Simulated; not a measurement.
The thorium anion Th- inside a hard spherical wall (all orbitals vanish at R), configuration held at [Rn] 6d3 7s2 and not refilled when levels cross. Calculated with a radial shooting solver on a logarithmic mesh with Libxc functionals: scalar-relativistic Kohn-Sham, LDA (Slater exchange, Perdew-Wang correlation), spin-polarised, spherical densities, point nucleus; open shells are filled with parallel spins first (spin-orbit coupling, left out, can overturn this in heavy ions). Eigenvalues in eV for spin up, with the zero of energy where the potential of the charges vanishes at infinity; a dash marks a level that is unbound or too diffuse for the functional's potential to be trusted. A positive occupied level is held by the wall or, in an anion where self-interaction has pushed it up, behind a barrier. The pressure on the wall is -dE/dV.

[
 {"R (bohr)": "12", "E (hartree)": "-26434.3001", "kinetic (hartree)": "30840.781", "e(6s)": "-40.368", "e(6p)": "-17.893", "e(7s)": "-0.116", "e(6d)": "1.644", "e(7p, empty)": "2.472", "e(7d, empty)": "4.904", "pressure (GPa)": "0.0396"},
 {"R (bohr)": "7", "E (hartree)": "-26434.1824", "kinetic (hartree)": "30841.318", "e(6s)": "-37.335", "e(6p)": "-14.995", "e(7s)": "2.405", "e(6d)": "4.204", "e(7p, empty)": "6.604", "e(7d, empty)": "14.117", "pressure (GPa)": "4.57"},
 {"R (bohr)": "6", "E (hartree)": "-26434.0283", "kinetic (hartree)": "30841.929", "e(6s)": "-35.237", "e(6p)": "-13.051", "e(7s)": "4.677", "e(6d)": "6.130", "e(7p, empty)": "10.131", "e(7d, empty)": "20.489", "pressure (GPa)": "15.3"},
 {"R (bohr)": "5", "E (hartree)": "-26433.6212", "kinetic (hartree)": "30843.480", "e(6s)": "-31.674", "e(6p)": "-9.813", "e(7s)": "9.660", "e(6d)": "9.797", "e(7p, empty)": "17.635", "e(7d, empty)": "32.547", "pressure (GPa)": "62.0"},
 {"R (bohr)": "4", "E (hartree)": "-26432.3154", "kinetic (hartree)": "30848.503", "e(6s)": "-24.773", "e(6p)": "-3.389", "e(7s)": "22.850", "e(6d)": "18.167", "e(7p, empty)": "36.193", "e(7d, empty)": "58.850", "pressure (GPa)": "345"},
 {"R (bohr)": "1.5", "E (hartree)": "-26287.6362", "kinetic (hartree)": "31288.759", "e(6s)": "233.39", "e(6p)": "308.54", "e(7s)": "683.54", "e(6d)": "404.70", "e(7p, empty)": "775.29", "e(7d, empty)": "872.37", "pressure (GPa)": "401000"}
]

Run times: 6 timed runs behind this took 0.41 to 0.48 s of wall time each (median 0.42 s), on one thread (processor not recorded).
